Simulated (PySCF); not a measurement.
Computed with TPSSh-D3(BJ)/def2-TZVP // BP86-D3(BJ)/def2-SVP run with PySCF. Isolated molecules, 0 K electronic values unless said otherwise. One relaxed conformer stands for a flexible species; it need not be the lowest. 

Reference species: [Zn(OCH3)(NH2)] (neutral, multiplicity 1).

```json
{
 "coordination_number": "2",
 "charge on the central atom (meta-Löwdin)": "1.19 e",
 "mean_distance_from_the_central_atom_to_its_bonded_neighbours": "1.806 Å"
}
```

Changed species: [Zn(OCH3)(N(CH3)2)] (Y = N(CH3)2; the reference has Y = NH2).

**Question.** Predict the effect on the coordination number, charge on the central atom (meta-Löwdin) and mean distance from the central atom to its bonded neighbours.

**Answer.** the coordination number is nearly the same; the charge on the central atom (meta-Löwdin) stays essentially unchanged; the mean distance from the central atom to its bonded neighbours decreases by 0.004 Å, to 1.802 Å.
